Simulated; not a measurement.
Reaction R1 → P1 + P2, each structure at its B3LYP-D3(BJ)/def2-TZVP stationary point, reached from a drawn start (curvature not checked).
R1, F3Y (SMILES [F][Y]([F])[F]) (charge 0, multiplicity 1):
```xyz
4

Y      0.0005    -0.0002     0.0006
F      2.0100    -0.0094    -0.0092
F     -0.9966     1.7444    -0.0020
F     -1.0139    -1.7349     0.0107
```
P1, F2Y (SMILES [F][Y][F]) (charge 0, multiplicity 2):
```xyz
3

Y      0.004     0.005    -0.695
F      1.682    -0.006     0.356
F     -1.685     0.001     0.338
```
P2: F atom, charge 0, multiplicity 2.

| level | reaction energy (kJ/mol) | cost |
|---|---|---|
| HF/def2-TZVPP | 473.7 | - |
| SVWN5/def2-TZVPP | 714.0 | ×0.5 |
| revPBE/def2-TZVPP | 631.0 | ×1 |
| r2SCAN/def2-TZVPP | 640.1 | ×1 |
| B3LYP/def2-TZVPP | 631.2 | ×0.8 |
| PBE0/def2-TZVPP | 627.6 | ×1 |
| BHLYP/def2-TZVPP | 602.8 | ×1 |
| CAM-B3LYP/def2-TZVPP | 645.4 | ×1 |
| wB97M-V/def2-TZVPP | 650.1 | ×3 |
| MP2/def2-TZVPP | 675.0 | - |
| SCS-MP2/def2-SVP | 653.1 | - |
| SCS-MP2/def2-TZVPP | 659.7 | - |
| CCSD/def2-TZVPP | 632.6 | - |
| CCSD(T)/def2-QZVPP | 657.9 | ×40* |

P less R. No zero-point or thermal terms; singlets are restricted closed shells; open shells are unrestricted; no spin–orbit coupling. The spin states of the d-block species are the ones drawn and need not be the lowest.

Cores are frozen in the correlated methods.

Programs: an electronic-structure code with Gaussian orbitals. No computed number here is a measurement. Elements past Kr take the def2 small-core potentials, without spin–orbit coupling.

Costs are rough ratios of core time to PBE/def2-TZVPP (about 8 s over the structures, on one shared machine); a dash marks a level with no comparable run of its own. A star marks coupled-cluster runs past 200 virtual orbitals, where the program's memory plan changes under this machine's limit, so their costs aren't comparable with smaller runs.
